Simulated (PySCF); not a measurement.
# Correlation energy of K (potassium, neutral)

[Ar] 3d1, 2D determinant (an excited configuration). All numbers are calculated (PySCF 2.14, the non-relativistic Hamiltonian (point nucleus), in def2-QZVPPD). Frozen: [Ne]; 9 electrons correlated.

| level | correlation energy (mhartree) |
| --- | --- |
| CCSD | -224.06 |
| (T) | -6.40 |
| CCSD(T) | -230.46 |

Diagnostics: T1 = 0.0096, D1 = 0.0401, largest double amplitude 0.027.

Is a single reference adequate?

Yes: T1 lies below 0.03 and no double amplitude reaches 0.07.

This basis was not built for core-valence correlation, so the inner-shell part is incomplete.
